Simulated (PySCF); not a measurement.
## [Er(CN)2]+: one run

[Er(CN)2]+ (singlet in the valence; each metal's 4f electrons, 11 of them, lie in its core potential, out of spins and levels). PySCF 2.14.0, RKS PBE0, Er lcecp-1-SVP with ECP57, C def2-SVP, N def2-SVP; non-relativistic Hamiltonian with scalar-relativistic core potentials where named; density fitting; no spin-orbit coupling. The geometry is an unrelaxed template.

```python
mol = gto.M(atom='''
Er     0.00000     0.00000     0.00000
C      2.20470     0.00000     0.98670
N      3.27260     0.00000     1.46460
C     -2.20470     0.00000     0.98670
N     -3.27260     0.00000     1.46460''',
    basis={'Er': 'lcecp-1-SVP', 'C': 'def2-SVP', 'N': 'def2-SVP'},
    ecp={'Er': 'lcecp-1-SVP'},
    charge=1, spin=0)
mf = dft.RKS(mol, xc='PBE0')
mf.grids.atom_grid = (50, 194)  # f atoms: unpruned, at least (60, 302)
mf = mf.density_fit()  # fitting sets: Er AutoAux, C def2-universal-JKFIT, N def2-universal-JKFIT
mf.conv_tol = 1e-08; mf.max_cycle = 55
mf.kernel(dm0)  # dm0: free metal ions and neutral atoms
```

Run from Python with OMP_NUM_THREADS=2; the lines above give its settings. Where DIIS fails, smearing, a level shift and second-order steps follow.
It took 2 s on 2 threads of Arm Neoverse V2, with other jobs on the host, peak memory 0.43 GiB.

**Question.** Where do the frontier levels lie, over both spins?

**Answer.** HOMO -13.90 eV, LUMO -9.37 eV. The 4f levels lie in the core potential and are missing.

**Question.** What are the Mulliken charges and spins?

**Answer.** 
```csv
atom,charge (e),spin (e)
Er1,1.729,0.000
C2,-0.369,0.000
N3,0.005,0.000
C4,-0.369,0.000
N5,0.005,0.000
```
The spin of the 4f electrons in the core isn't counted.

An lcecp potential fixes the number of 4f electrons, so in runs with it no electron can move into or out of that shell.
